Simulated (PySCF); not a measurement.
## Telling isomers of C$_{6}$H$_{10}$FNSi$_{2}$ apart by NMR

How the numbers were obtained: structure optimised with GFN2-xTB, shielding tensors at PBE0/pcSseg-1 (GIAO), in PySCF (rapidly exchanging positions averaged, single conformer, non-relativistic Hamiltonian, no solvent).

Referencing at the same level of theory: ¹H (σref 31.72), ¹³C (σref 186.93) vs TMS. Splittings of carbon signals by F and P are missing where no couplings were computed. Where no couplings were computed, multiplicities follow the n + 1 count of equivalent neighbours, and m marks all less simple cases (inequivalent or close neighbours, rings, F or P nearby). Shifts are as computed. Against solution values, carbons near 30 ppm lie about +3 ppm off and those near 130 ppm about +5 ppm. Of 1309 compounds with measured shifts, 239 miss one by over three times the rms of a fit or turn the order of signals round; such compounds aren't used in these exercises.

(1) Tabulate the signals of `C[SiH2][Si@H](F)c1ccncc1`, `C=C/C(=C\[C@H]([SiH3])C#N)[SiH2]F`, `C=C(C)[SiH2]/C(F)=C/[SiH2]C#N`, `C[SiH2][Si@H](F)c1ccccn1` and their relative energies.

(2) What is the quickest way to tell C=C/C(=C\[C@H]([SiH3])C#N)[SiH2]F from C=C(C)[SiH2]/C(F)=C/[SiH2]C#N?

(3) What is the quickest way to tell C[SiH2][Si@H](F)c1ccncc1 from C[SiH2][Si@H](F)c1ccccn1?

(4) What is the quickest way to tell C=C/C(=C\[C@H]([SiH3])C#N)[SiH2]F from C[SiH2][Si@H](F)c1ccccn1?

Answers

(1) 
| SMILES | carbon types | δC | δH | E rel. (kcal/mol) |
| --- | --- | --- | --- | --- |
| C[SiH2][Si@H](F)c1ccncc1 | 1×C 4×CH 1×CH3 | 155.2, 150.1, 131.6, -10.9 | 9.04 (d, 2H), 7.44 (m, 2H), 6.15 (m, 1H), 4.07 (m, 1H), 4.07 (m, 1H), -0.05 (m, 3H) | 1.6 |
| C=C/C(=C\[C@H]([SiH3])C#N)[SiH2]F | 2×C 3×CH 1×CH2 | 147.1, 143.0, 138.6, 130.3, 123.8, 15.3 | 6.77 (m, 1H), 6.12 (m, 1H), 6.00 (m, 1H), 5.89 (m, 1H), 5.53 (m, 1H), 5.12 (m, 1H), 4.01 (d, 3H), 3.37 (m, 1H) | 48.4 |
| C=C(C)[SiH2]/C(F)=C/[SiH2]C#N | 3×C 1×CH 1×CH2 1×CH3 | 192.7, 147.6, 140.6, 123.1, 115.6, 27.3 | 6.32 (br s, 1H), 5.91 (br s, 1H), 5.48 (m, 1H), 4.81 (d, 2H), 4.65 (m, 2H), 2.19 (s, 3H) | 74.7 |
| C[SiH2][Si@H](F)c1ccccn1 | 1×C 4×CH 1×CH3 | 172.7, 155.0, 140.5, 135.9, 128.5, -10.0 | 9.02 (d, 1H), 8.07 (m, 1H), 7.99 (m, 1H), 7.41 (m, 1H), 6.01 (m, 1H), 4.10 (m, 1H), 3.99 (m, 1H), 0.51 (m, 3H) | 0.0 |

Energies are electronic energies at PBE0/pcSseg-1 on these geometries, without zero-point or thermal terms, each for the one conformer computed, which needn't be the lowest.

(2) Both give the same number of carbon signals, but DEPT or the intensities differ. The first has an allylic sp3 CH bonded to Si at 15.3 ppm, the second an allylic methyl carbon (CH3) at 27.3 ppm. Their most deshielded carbons lie at 147.1 and 192.7 ppm. In the proton spectra the most deshielded non-exchanging signals are 6.77 (m, 1H) and 6.32 (br s, 1H).

(3) Count the carbon signals: 4 against 6. The first has a substituted aromatic carbon (C) at 150.1 ppm, the second a substituted aromatic carbon next to a ring nitrogen (C) at 172.7 ppm. Their most deshielded carbons lie at 155.2 and 172.7 ppm.

(4) Both give the same number of carbon signals, but DEPT or the intensities differ. The first has a terminal =CH2 carbon at 130.3 ppm, the second a methyl carbon bonded to Si (CH3) at -10.0 ppm. Their most deshielded carbons lie at 147.1 and 172.7 ppm. In the proton spectra the most deshielded non-exchanging signals are 6.77 (m, 1H) and 9.02 (d, 1H).

Timing: 4 timed runs behind this (PBE0/pcSseg-1 NMR shielding; inputs of 20 atoms) needed 1.7 to 2 min of wall time each, on one thread of Arm Neoverse N1. The hosts were shared, so the times are rough.
